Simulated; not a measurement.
All-electron atom: the actinium ion Ac83+ in [He] 2s2 2p2.

All-electron calculation, Dirac Kohn-Sham, PBE, spin-unpolarised, spherical densities, point nucleus; open shells are shared between the two j in proportion to 2j + 1. Program: a radial shooting solver on a logarithmic mesh with Libxc functionals.

Energy parts (hartree):
part                       energy
total                 -13109.5773
kinetic                17094.4790
electron-nucleus      -30541.4122
Hartree                  454.2567
exchange-correlation    -116.9008

Orbitals (lengths in bohr, moments of r in powers of bohr):
[
 {"orbital": "1s1/2", "occ.": "2", "eigenvalue (hartree)": "-4316.225", "<r^2>": "0.0002850", "small-component weight": "1.19e-01"},
 {"orbital": "2s1/2", "occ.": "2", "eigenvalue (hartree)": "-1064.451", "<r^2>": "0.003991", "small-component weight": "2.93e-02"},
 {"orbital": "2p1/2", "occ.": "0.666667", "eigenvalue (hartree)": "-1049.527", "<r^2>": "0.002730", "small-component weight": "2.92e-02"},
 {"orbital": "2p3/2", "occ.": "1.33333", "eigenvalue (hartree)": "-920.0406", "<r^2>": "0.003765", "small-component weight": "2.54e-02"},
 {"orbital": "3s1/2", "occ.": "0", "eigenvalue (hartree)": "-448.4510", "<r^2>": "0.02180", "small-component weight": "1.22e-02"},
 {"orbital": "3p1/2", "occ.": "0", "eigenvalue (hartree)": "-443.6143", "<r^2>": "0.01895", "small-component weight": "1.21e-02"},
 {"orbital": "3p3/2", "occ.": "0", "eigenvalue (hartree)": "-406.0778", "<r^2>": "0.02293", "small-component weight": "1.11e-02"}
]

The highest occupied level is 2p3/2 at -25036 eV. For comparison, the ionisation energy in NIST's Atomic Spectra Database is 28610 eV (theoretical). In exact Kohn-Sham theory the highest level is minus the ionisation energy, but local and semilocal functionals leave it too shallow, through self-interaction and a potential that decays too fast; potentials with the right tail come closer.

Beside tabulated values, note that spin-unpolarised runs miss the spin-polarisation part of the exchange energy of open shells.

The calculation behind this took 0.06 s (wall time) on one thread (processor not recorded).
